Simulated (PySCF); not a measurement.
Ga2(mu-AsH2)2(H)4 (As2Ga2H8), SMILES [GaH2][AsH2].[GaH2][AsH2] (of the two monomers; the molecule is their bridged dimer), neutral, multiplicity 1.

The structure is a stationary point at PBE-D3(BJ)/def2-SVP. The isomer is the one that the SMILES or the coordinates give; other isomers of the formula were not compared.

The numbers are results of C-PCM-PBE0/def2-SVP run with PySCF 2.14.0, not measurements.

The values are the electrostatic part of the solvation free energy, E(continuum) − E(gas) at the gas-phase geometry, in a cavity of scaled van der Waals radii (PySCF's table); cavitation and dispersion terms are not included. A continuum can't describe solvent molecules that bind to the metal. In vacuum the orbital gap is 5.88 eV. The dipole moment in vacuum is 0.74 D.

| solvent | ε | ΔG(elec) (kcal/mol) | dipole (D) | gap (eV) |
|---|---|---|---|---|
| water | 78.36 | -2.3 | 1.12 | 6.03 |
| acetone | 20.49 | -2.2 | 1.10 | 6.02 |
| ethanol | 24.85 | -2.3 | 1.11 | 6.02 |
